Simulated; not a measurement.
All-electron atom: Th LI in [Ar] 3d10 4s1 4p6 4d4 5p1 (not the ground configuration).

Method: scalar-relativistic Kohn-Sham, LDA (Slater exchange, Perdew-Wang correlation), spin-polarised, spherical densities, point nucleus; open shells are filled with parallel spins first (spin-orbit coupling, left out, can overturn this in heavy ions); computed with a radial shooting solver on a logarithmic mesh with Libxc functionals.

Energy parts (hartree):
| part | energy |
|---|---|
| total | -24580.8196 |
| kinetic | 28963.2250 |
| electron-nucleus | -58114.6278 |
| Hartree | 4904.8288 |
| exchange-correlation | -334.2455 |

Orbitals (lengths in bohr, moments of r in powers of bohr; <r^-3> diverges for s and p1/2):
orbital  occ.  eigenvalue (hartree)  <r^-3>
1s up       1             -4136.939       -
1s down     1             -4136.836       -
2s up       1             -844.4994       -
2s down     1             -844.2304       -
2p up       3             -722.1753   43330
2p down     3             -721.9306   43340
3s up       1             -279.7587       -
3s down     1             -279.5400       -
3p up       3             -245.4025   10720
3p down     3             -245.1688   10730
3d up       5             -215.5095    1218
3d down     5             -215.2414    1218
4s up       1             -128.5742       -
4s down     0             -127.8670       -
4p up       3             -115.9861    3574
4p down     3             -115.2891    3567
4d up       4             -104.1534   399.0
4d down     0             -103.4573   398.9
4f up       0             -93.47760   99.81
4f down     0             -92.86855   100.5
5s up       0             -73.20817       -
5s down     0             -72.70173       -
5p up       1             -67.50504    1564
5p down     0             -67.01286    1559
5d up       0             -61.95910   177.4
5d down     0             -61.48147   176.9
6p up       0             -44.22832   831.8
6p down     0             -43.98283   822.1

The highest occupied level is 5p up at -1836.9 eV. The configuration is held as typed, so some empty levels lie below it. The density falls to 0.001 e/bohr^3 at r = 1.11 bohr. Summed over all electrons, <r^2> = 2.065 bohr^2, which gives a Langevin (diamagnetic) susceptibility term of -1.64 x 10^-6 cm^3/mol. Spin moment in Bohr magnetons: 6.

The run behind this took 0.29 s on one thread (processor not recorded).
